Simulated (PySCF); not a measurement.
What settings do to a single point of [Nd(H2O)5]3+

The sound run of [Nd(H2O)5]3+ (singlet in the valence; each metal's 4f electrons, 3 of them, lie in its core potential, out of spins and levels) uses PySCF 2.14.0, RKS BP86, Nd lcecp-1-SVP with ECP49, O def2-SVP, H def2-SVP; non-relativistic Hamiltonian with scalar-relativistic core potentials where named; density fitting; no spin-orbit coupling, grid (50, 194), threshold 1e-8 Eh and 55 cycles, at the relaxed geometry:

```xyz
16

Nd   -0.0219    0.0000    0.0000
O    -0.3970    0.0434    2.3863
H    -0.5049    0.8317    2.9754
H    -0.5056   -0.7209    3.0068
O    -0.3970   -0.0433   -2.3863
H    -0.5050   -0.8316   -2.9754
H    -0.5056    0.7209   -3.0068
O     2.3544   -0.0001    0.0000
H     2.9682    0.0091   -0.7790
H     2.9682   -0.0093    0.7790
O    -0.9081    2.2332   -0.0417
H    -0.4111    3.0910   -0.0564
H    -1.8582    2.5174   -0.0516
O    -0.9083   -2.2331    0.0417
H    -1.8584   -2.5173    0.0516
H    -0.4113   -3.0910    0.0564
```

There Nd1 has a Mulliken charge of 1.42 e and the dipole about the centre of mass is 0.10 D. Each run below changes one thing and starts from free metal ions and neutral atoms unless it says otherwise; with 55 cycles, smearing, a level shift and second-order steps follow where DIIS fails, and their cycles count. Energy shifts count from the sound run. On f atoms grids over 110 angular points are at least (60, 302).

| change | outcome | cycles | energy shift (eV) | largest force component (eV/Å) | charge on Nd1 (e) | dipole about the centre of mass (D) |
| --- | --- | --- | --- | --- | --- | --- |
| start from a density of up to 30 smeared cycles (not counted) | converged | 7 | 0.0000 | 0.02 | 1.42 | 0.10 |
| threshold 1e-06 | converged | 9 | 0.0000 | 0.02 | 1.42 | 0.10 |
| all coordinates × 0.94 | converged | 9 | 1.48 | 3.23 | 1.30 | 0.10 |

**Question.** One further run converged with energy shift (eV) 0.0825, largest force component (eV/Å) 0.18, charge on Nd1 (e) 1.42, dipole about the centre of mass (D) 0.10. Which change was it?
A. grid (30, 86)
B. H9 put 0.5 Å from Nd1, limit 62 cycles
C. charge changed by +4, spin kept, limit 90 cycles

**Answer.** A.

**Question.** And the other changes listed?

**Answer.** 
| change | outcome | cycles | energy shift (eV) | largest force component (eV/Å) | charge on Nd1 (e) | dipole about the centre of mass (D) |
| --- | --- | --- | --- | --- | --- | --- |
| H9 put 0.5 Å from Nd1, limit 62 cycles | converged | 17 | 143.93 | 616.64 | 2.38 | 6.20 |
| charge changed by +4, spin kept, limit 90 cycles | not converged | 90 | – | – | – | – |

Unsound on purpose, so not properties of the compound: H9 put 0.5 Å from Nd1, limit 62 cycles.

Forces carry noise of the integration grid, about 0.01 to 0.03 eV/Å.

An lcecp potential fixes the number of 4f electrons, so in runs with it no electron can move into or out of that shell.

Cost: 8 timed runs behind this (inputs of 16 atoms; 1 unconverged or failed) lasted 6.2 s to 8.6 min of wall time each (median 14 s), on 4 threads of Arm Neoverse V1. The hosts were shared with other jobs, which can slow a run.
